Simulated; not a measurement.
`[AlH2][SiH2][ZnH]` + CH₃OH → `CO[SiH2][AlH2]` + `[ZnH2]` at 400 K and 1 bar (cleavage of the Si–Zn bond).

Computed with an electronic-structure code on PBE0-D4/def2-TZVP structures; ΔE is electronic, products minus reactants. CCSD(T)/CBS is the MP2 limit (def2-TZVPP, def2-QZVPP) plus CCSD(T) − MP2 in def2-TZVPP, frozen cores. This one scheme is used for every species. Scalar relativity is left out up to krypton. Each species was taken in one conformer, which may not be the lowest.

| species | CCSD(T)/CBS energy (Eh) | H − E (kJ/mol) | S (J/(mol·K)) |
| --- | --- | --- | --- |
| `[AlH2][SiH2][ZnH]` | -2312.44185 | 127.3 | 386.7 |
| CH₃OH | -115.61712 | 151.2 | 252.6 |
| `CO[SiH2][AlH2]` | -648.52635 | 225.7 | 400.8 |
| `[ZnH2]` | -1779.54550 | 43.9 | 212.3 |

H − E and S are ideal-gas, rigid-rotor, harmonic terms from PBE0-D4/def2-TZVP, for one conformer and one mirror image of each species. 1 Eh = 2625.50 kJ/mol, R = 8.31446 J/(mol·K).

Problem. By hand: ΔE, ΔH, ΔS and ΔG.

Solution. ΔE = (-648.52635) + (-1779.54550) − (-2312.44185) − (-115.61712) = -0.01288 Eh = -33.8 kJ/mol. Δ(H − E) = 225.7 + 43.9 − 127.3 − 151.2 = -8.9, so ΔH = -42.7 kJ/mol. ΔS = 400.8 + 212.3 − 386.7 − 252.6 = -26.2 J/(mol·K). ΔG = -42.7 − 400 × (-26.2)/1000 = -32.2 kJ/mol.

Problem. By hand: the equilibrium constant, and the temperature at which ΔG would vanish if ΔH and ΔS stayed fixed.

Solution. log₁₀ K = −ΔG/(RT ln 10) = 4.2. ΔG = 0 at ΔH/ΔS = 1630 K.

ΔH outweighs TΔS. A doubt of 5 kJ/mol in ΔE shifts log₁₀ K by 0.7 here. Other conformers and mirror images would add mixing entropy, several J/(mol·K) or more a flexible species. These are equilibria of isolated gas molecules and say nothing of rates. Largest T1 diagnostic: 0.016 (customary marks: 0.02 for closed shells, 0.045 for open ones).

Wall times of runs on species here (3 to 11 atoms): PBE0-D4/def2-TZVPP single point (4 runs), 0.75 to 4.8 s each on 2 to 4 threads; MP2/def2-QZVPP single point, 36 s on 2 threads; PBE0-D4/def2-TZVP vibrational analysis (4 runs), 9 s to 3.5 min each on 2 to 4 threads; CCSD(T)/def2-TZVPP single point (2 runs), 6.5 s to 9.1 min each on 2 threads. They ran on Arm Neoverse V1 or virtual AMD Turin (where recorded). Some hosts were shared with other jobs. The program was a development build.
